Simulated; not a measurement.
All-electron atom: Sg1.4+ in [Rn] 5f14 6d3 7s1.6 (fractional occupations, a model configuration).

Calculated with a radial shooting solver on a logarithmic mesh with Libxc functionals: scalar-relativistic Kohn-Sham, SCAN, spin-unpolarised, spherical densities, finite nucleus; meta-GGA in the generalised Kohn-Sham scheme; Fermi nuclear charge, rms radius 5.97 fm (estimated from 0.836 A^(1/3) + 0.57 fm).

Energy parts (eV):
part                       energy
total                 -1100969.45
kinetic                1394909.29
electron-nucleus      -2877168.25
Hartree                 398024.70
exchange-correlation    -16735.18

Orbitals (lengths in bohr, moments of r in powers of bohr; r(max) is where P^2 peaks):
| orbital | occ. | eigenvalue (eV) | r(max) | <r^4> |
|---|---|---|---|---|
| 1s | 2 | -165876.1 | 0.006074 | 8.801e-08 |
| 2s | 2 | -32932.93 | 0.03811 | 0.00001111 |
| 2p | 6 | -25666.35 | 0.03431 | 0.00001217 |
| 3s | 2 | -8709.253 | 0.1093 | 0.0003919 |
| 3p | 6 | -6747.685 | 0.1160 | 0.0005379 |
| 3d | 10 | -5408.910 | 0.09583 | 0.0004282 |
| 4s | 2 | -2421.391 | 0.2424 | 0.007423 |
| 4p | 6 | -1783.756 | 0.2664 | 0.01134 |
| 4d | 10 | -1271.205 | 0.2690 | 0.01387 |
| 4f | 14 | -774.9027 | 0.2285 | 0.01326 |
| 5s | 2 | -597.3113 | 0.4878 | 0.1143 |
| 5p | 6 | -389.9689 | 0.5522 | 0.1990 |
| 5d | 10 | -208.4608 | 0.6098 | 0.3614 |
| 6s | 2 | -102.3990 | 1.002 | 2.499 |
| 6p | 6 | -53.0127 | 1.221 | 6.832 |
| 5f | 14 | -42.4960 | 0.7015 | 1.441 |
| 7s | 1.6 | -17.6212 | 2.399 | 96.59 |
| 6d | 3 | -15.4141 | 1.682 | 43.61 |

The highest occupied level is 6d at -15.414 eV. The electron density at the nucleus is 2.34e+07 e/bohr^3 (large components only). Summed over all electrons, <r^2> = 66.87 bohr^2, which gives a Langevin (diamagnetic) susceptibility term of -53 x 10^-6 cm^3/mol.

Cost: the run behind this took 0.23 s (wall time) on one thread (processor not recorded).
